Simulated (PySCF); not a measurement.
Ga(F)2(Cl)(OH2) (ClF₂GaH₂O), SMILES O.[Cl][Ga]([F])[F] (of its parts, which are bonded in the computed structure), neutral, multiplicity 1.

Geometry optimised at r2SCAN-D4/def2-SVP. The structure was generated by enumeration; whether it is a known compound was not checked.

Two levels are set side by side: TDDFT-PBE/def2-SVPD (PySCF) and TDDFT-B3LYP/def2-SVPD (PySCF). Vertical, same geometry. The lowest singlet is HOMO→LUMO 99 % with PBE and HOMO→LUMO 96 % with the other functional; states are paired by order. Differences are taken from unrounded values.

| quantity | TDDFT-PBE |
|---|---|
| lowest singlet excitation (eV) | 5.72 |
| lowest triplet excitation (TDA) (eV) | 5.49 |
| first bright state (f over 0.05) (eV) | 6.80 |
| its oscillator strength | 0.07 |

These are the TDDFT-PBE values. What does TDDFT-B3LYP give? (Estimate from the structure and the level; the computed values follow.)


```json
[
 {"quantity": "lowest singlet excitation (eV)", "TDDFT-B3LYP": "6.36", "TDDFT-PBE minus TDDFT-B3LYP": "-0.64"},
 {"quantity": "lowest triplet excitation (TDA) (eV)", "TDDFT-B3LYP": "6.05", "TDDFT-PBE minus TDDFT-B3LYP": "-0.56"},
 {"quantity": "first bright state (f over 0.05) (eV)", "TDDFT-B3LYP": "7.86", "TDDFT-PBE minus TDDFT-B3LYP": "-1.06"},
 {"quantity": "its oscillator strength", "TDDFT-B3LYP": "0.13", "TDDFT-PBE minus TDDFT-B3LYP": "-0.05"}
]
```

Functionals without exact exchange tend to place singlet excitations lower, as here. Differences between two approximate levels are no errors against the true value.

Rough cost on one machine, each run with all the roots and properties that it gave: TDDFT-B3LYP against TDDFT-PBE about 4 times.
